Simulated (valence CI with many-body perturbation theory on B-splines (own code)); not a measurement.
Level structure of Bk⁵⁶⁺

Computed by valence CI with perturbative core correlation (CI+MBPT): five valence electrons over a frozen Dirac-Fock core [Kr], radial functions for each j: 7 s, 7 p, 8 d, 6 f, 4 g, 1 h, with the one-electron correlation potential Σ1 (screened to all orders), the two-electron term Σ2, the three-electron term Σ3, Breit, model QED; selected single and double excitations, second order for the rest (own B-spline code, finite nucleus).

No measured spectrum was set against this ion. As an estimate, large intervals hold to a few tenths of a per cent, small ones and those within an open d or f shell to about a per cent. The list stops below the first excitations out of the core. Only levels of the ground parity were solved; by the run's estimate the other parity begins above the list, which can be wrong where configurations are misplaced.

Levels 1 to 27 of 27, with energies above the lowest level, (4d3/2^4 4d5/2) J=5/2. "Leading %" is the weight of the configuration and term that name the level; weights of strongly mixed levels are sums over their largest components and can fall short. In the jj column 3d3/2^4 stands for four electrons in 3d with j = 3/2. Lifetimes count E1, E2, E3, M1 and M2 decay at the calculated energies, and are blank where another channel may lead or the interval is too uncertain; long ones can be off by a factor of two.

| No. | Configuration | Term | J | E (eV) | Leading % | g | Lifetime | Leading jj |
| --- | --- | --- | --- | --- | --- | --- | --- | --- |
| 1 | 4d5 | 2D | 5/2 | 0.00 | 28 | 1.232 |  | 4d3/2^4 4d5/2 (99 %) |
| 2 | 4d5 | 6S | 5/2 | 67.64 | 30 | 1.321 | 209 ns | 4d3/2^3 4d5/2^2 (98 %) |
| 3 | 4d5 | 4G | 7/2 | 74.09 | 29 | 1.170 | 470 ns | 4d3/2^3 4d5/2^2 (100 %) |
| 4 | 4d5 | 4D | 3/2 | 75.12 | 37 | 1.117 | 229 ns | 4d3/2^3 4d5/2^2 (99 %) |
| 5 | 4d5 | 2H | 11/2 | 75.41 | 47 | 1.091 |  | 4d3/2^3 4d5/2^2 (100 %) |
| 6 | 4d5 | 2G | 9/2 | 78.31 | 37 | 1.128 | 347 μs | 4d3/2^3 4d5/2^2 (99 %) |
| 7 | 4d5 | 2D | 5/2 | 80.52 | 40 | 1.120 | 16.1 μs | 4d3/2^3 4d5/2^2 (98 %) |
| 8 | 4d5 | 2F | 7/2 | 82.74 | 40 | 1.057 | 11.2 μs | 4d3/2^3 4d5/2^2 (99 %) |
| 9 | 4d5 | 2S | 1/2 | 83.13 | 36 | 1.711 | 81.6 μs | 4d3/2^3 4d5/2^2 (98 %) |
| 10 | 4d5 | 2D | 3/2 | 93.46 | 66 | 0.809 | 3.61 μs | 4d3/2^3 4d5/2^2 (98 %) |
| 11 | 4d5 | 6S | 5/2 | 140.90 | 39 | 1.343 | 112 ns | 4d3/2^2 4d5/2^3 (98 %) |
| 12 | 4d5 | 4D | 7/2 | 146.22 | 52 | 1.210 | 192 ns | 4d3/2^2 4d5/2^3 (100 %) |
| 13 | 4d5 | 4G | 11/2 | 146.97 | 51 | 1.094 | 286 ns | 4d3/2^2 4d5/2^3 (100 %) |
| 14 | 4d5 | 4G | 9/2 | 147.83 | 65 | 1.143 | 286 ns | 4d3/2^2 4d5/2^3 (99 %) |
| 15 | 4d5 | 4D | 1/2 | 150.22 | 79 | 0.411 | 153 ns | 4d3/2^2 4d5/2^3 (99 %) |
| 16 | 4d5 | 2I | 13/2 | 150.34 | 100 | 1.068 | 1.46 μs | 4d3/2^2 4d5/2^3 (100 %) |
| 17 | 4d5 | 4P | 3/2 | 151.36 | 54 | 1.158 | 121 ns | 4d3/2^2 4d5/2^3 (99 %) |
| 18 | 4d5 | 2F | 5/2 | 151.78 | 42 | 1.019 | 210 ns | 4d3/2^2 4d5/2^3 (99 %) |
| 19 | 4d5 | 2H | 9/2 | 155.24 | 52 | 1.103 | 193 ns | 4d3/2^2 4d5/2^3 (100 %) |
| 20 | 4d5 | 2G | 7/2 | 156.43 | 61 | 0.983 | 594 ns | 4d3/2^2 4d5/2^3 (100 %) |
| 21 | 4d5 | 2D | 3/2 | 157.26 | 81 | 0.866 | 456 ns | 4d3/2^2 4d5/2^3 (98 %) |
| 22 | 4d5 | 4F | 5/2 | 157.27 | 66 | 1.053 | 174 ns | 4d3/2^2 4d5/2^3 (99 %) |
| 23 | 4d5 | 4P | 1/2 | 160.92 | 50 | 1.737 | 254 ns | 4d3/2^2 4d5/2^3 (96 %) |
| 24 | 4d5 | 2G | 7/2 | 161.41 | 49 | 1.028 | 367 ns | 4d3/2^2 4d5/2^3 (99 %) |
| 25 | 4d5 | 2G | 9/2 | 166.26 | 81 | 1.103 | 679 ns | 4d3/2^2 4d5/2^3 (99 %) |
| 26 | 4d5 | 2P | 3/2 | 174.07 | 74 | 1.179 | 652 ns | 4d3/2^2 4d5/2^3 (99 %) |
| 27 | 4d5 | 2D | 5/2 | 176.94 | 82 | 1.176 | 428 ns | 4d3/2^2 4d5/2^3 (98 %) |

The ionisation energy to 4d4 3P_0 of the next ion comes out as 3471.5 eV (NIST: 3469 ± 5 eV (theoretical)). All 27 levels together are meant to be complete up to 200.96 eV.

Cost: the run behind this took 3 min of wall time on one thread of Arm Neoverse V2. The host was shared, so the time is rough.
